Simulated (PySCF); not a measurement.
C₃H₅ClOSi, SMILES Cl[Si@@H]1C=COC1.

The structure is a stationary point at B3LYP-D3(BJ)/def2-SVP. The structure was generated by enumeration; whether it is a known compound was not checked. The values are those of a single conformer.

Vertical ionisation energy (IE) and electron affinity (EA) in eV. Rows of orbital energies are one-electron estimates. Where ΔSCF, EOM or ADC give a negative EA the extra electron is unbound and the value depends on the basis.

```csv
level,IE,EA
"−ε(HOMO), −ε(LUMO), PBE0/def2-TZVP (PySCF)",7.12,0.43
"−ε(HOMO), −ε(LUMO), PBE/def2-TZVP (PySCF)",?,?
```

Problem. Complete the blanks. (The exact figures need the calculation; the answer reports its results.)

Solution. 
- −ε(HOMO), −ε(LUMO), PBE/def2-TZVP (PySCF), IE: 5.94
- −ε(HOMO), −ε(LUMO), PBE/def2-TZVP (PySCF), EA: 1.37
